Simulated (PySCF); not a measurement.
PySCF 2.14 output of an unrestricted LDA calculation on a single atom or ion in x2c-QZVPPall (16s10p9d6f1g, 142 functions), with the spin-free X2C one-electron Hamiltonian (Gaussian nucleus):

```
SCF conv_tol = 1e-09
number electrons alpha = 43  beta = 41
    P. A. M. Dirac.,  Math. Proc. Cambridge Philos. Soc. 26, 376 (1930)
    F. Bloch.,  Z. Phys. 57, 545 (1929)
    S. H. Vosko, L. Wilk, and M. Nusair.,  Can. J. Phys. 58, 1200 (1980)
cycle= 1 E= -22859.6188089464  delta_E= -0.0783  |g|= 0.161  |ddm|= 1.08
cycle= 2 E= -22859.6194718427  delta_E= -0.000663  |g|= 0.134  |ddm|= 0.237
cycle= 3 E= -22859.6199771119  delta_E= -0.000505  |g|= 0.00871  |ddm|= 0.106
cycle= 4 E= -22859.6199861573  delta_E= -9.05e-06  |g|= 0.00546  |ddm|= 0.0193
cycle= 5 E= -22859.6199907854  delta_E= -4.63e-06  |g|= 0.000286  |ddm|= 0.00779
cycle= 6 E= -22859.6199907945  delta_E= -9.05e-09  |g|= 1.32e-05  |ddm|= 0.000402
cycle= 7 E= -22859.6199907946  delta_E= -9.46e-11  |g|= 2.16e-06  |ddm|= 2.44e-05
converged SCF energy = -22859.6199907946  <S^2> = 2.0023167  2S+1 = 3.0015441
```

The run itself started from symmetry-adapted Hartree-Fock orbitals and held the occupation by maximum overlap, on a logarithmic radial grid, so the iterations belong to that start.

Problem. Which element, charge and spin multiplicity is this?

Solution. At⁺ (astatine, charge +1), multiplicity 3; the state was [Xe] 4f14 5d10 6s1 6p5, high-spin 3P determinant (an excited configuration).

Spin-orbit coupling, absent here, splits the open shell strongly.
